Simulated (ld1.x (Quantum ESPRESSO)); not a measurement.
Before and after: TM potential for mendelevium (Md)

```json
{
 "Element": "Md",
 "Generator": "ld1.x (Quantum ESPRESSO) 7.5",
 "Type": "norm-conserving Troullier–Martins (Kleinman–Bylander form)",
 "Functional": "PBE",
 "Relativity": "scalar-relativistic",
 "Frozen core": "[Rn]",
 "Valence charge": "15",
 "Reference configuration": "5f13 6d0 7s2 7p0",
 "Partial waves": "7s (bound): rc 3.25 bohr; 7p (bound, empty): rc 4.20 bohr; 6d (bound, empty): rc 2.90 bohr; 5f (bound): rc 1.25 bohr",
 "Local potential": "all-electron potential smoothed inside 4.10 bohr (lloc = -1)",
 "Core correction": "Bessel-smoothed model core inside 0.70 bohr"
}
```

Change: local potential all-electron potential smoothed inside 3.44 bohr (lloc = -1).

Cutoffs: the cutoffs (Ry, on a coarse ladder) from which the occupation-weighted sum of valence levels, in a spherical-Bessel basis at the reference potential, stays within 10 and 1 mRy of its value at 400 Ry; they do not see the model core or the augmentation charge, which bear on the density cutoff. Errors are all-electron minus pseudo energies relative to the spin-unpolarised reference configuration.

Task: What does the change do?

Result: The potential gets neither clearly harder nor softer (180 Ry and 260 Ry → 180 Ry and 260 Ry); of the 5 tests that both files solve, the error grows in 0 and shrinks in 3 by more than 15 % and 0.3 meV (median size 100.7 → 94.9 meV); the range in which the p phases agree narrows (upper end 1.9 → 0.7); neither file shows a bound ghost at the reference potential, the only one tested.

```tsv
quantity	base	changed
cutoff, loose	180 Ry	180 Ry
cutoff, tight	260 Ry	260 Ry
bound ghosts	none	none
tests counted (converged, no solver errors)	6 of 7	6 of 7
error for 5f13 6d0 7s1 7p0, meV [ΔE 6.81 eV]	-19	-15
error for 5f13 6d0 7s0 7p0, meV [ΔE 19.59 eV]	-101	-95
error for 5f12 6d0 7s0 7p0, meV [ΔE 47.55 eV]	-1840	-1318
error for 5f13 6d1 7s1 7p0, meV [ΔE 3.70 eV]	-8.8	-8.3
error for 5f14 6d0 7s0 7p0, meV [ΔE 6.13 eV]	-1080	-710
s: phases at 4.55 bohr within 0.05 rad from the reference energy up to (Ry; the scan ends near 5)	1.0	0.6
p: phases at 4.55 bohr within 0.05 rad from the reference energy up to (Ry; the scan ends near 5)	1.9	0.7
d: phases at 4.55 bohr within 0.05 rad from the reference energy up to (Ry; the scan ends near 5)	0.6	0.8
f: phases at 4.55 bohr within 0.05 rad from the reference energy up to (Ry; the scan ends near 5)	0.3	0.5
```

Base: Tests not counted: 5f13 6d0 7s1.5 7p0 (solver errors, printed error -4.6 meV). These tests converged, but a pseudo level misses the all-electron one widely, so the file describes the atom poorly there or has found another state: 5f12 6d0 7s0 7p0: 5f by 3.4 eV (a node warning on the way); 5f14 6d0 7s0 7p0: 5f by 1.7 eV. Changed file: Tests not counted: 5f13 6d1 7s0 7p0 (solver errors, printed error -28 meV). These tests converged, but a pseudo level misses the all-electron one widely, so the file describes the atom poorly there or has found another state: 5f12 6d0 7s0 7p0: 5f by 2.5 eV (a node warning on the way).

Run times: of two timed runs behind this, the shorter took 2.5 s of wall time and the longer 3.6 s, on one thread (processor not recorded).
